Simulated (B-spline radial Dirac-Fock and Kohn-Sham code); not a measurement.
## Bk⁶⁵⁺: eigenvalues, ΔSCF and the reference

System: Bk⁶⁵⁺ in the configuration [Ar] 3d10 4s2 4p2.

The density-functional columns are spherical, spin-unpolarised Dirac-Kohn-Sham results without Breit or QED terms: −ε is minus the orbital energy of the initial state and ΔSCF the difference of two total energies. The reference in the last column comes from Dirac-Fock ΔSCF + Breit + QED. All numbers are from a B-spline atomic structure program, in eV; a selection of levels is shown. For the 1s level of heavy atoms much of the gap between ΔSCF and the reference is the Breit and QED part, -888.4 eV here; for other levels the error of the functional can be larger.

```tsv
level	LDA −ε	LDA ΔSCF	Dirac-Fock
K	135773.8	136662.4	135770.7
L1	29191.4	29398.2	29411.7
L2	28399.2	28660.1	28532.3
L3	23387.3	23592.3	23574.7
M1	10334.6	10419.6	10477.5
M2	9979.1	10070.0	10089.4
M3	8759.0	8838.9	8870.3
M4	8214.7	8307.4	8297.2
M5	7970.2	8059.4	8056.9
N1	5084.1	5127.6	5111.5
N2,3	4639.8	4681.5	4669.7
```

Values without a named source are computed, but for edge energies of neutral atoms, which are taken from tables.
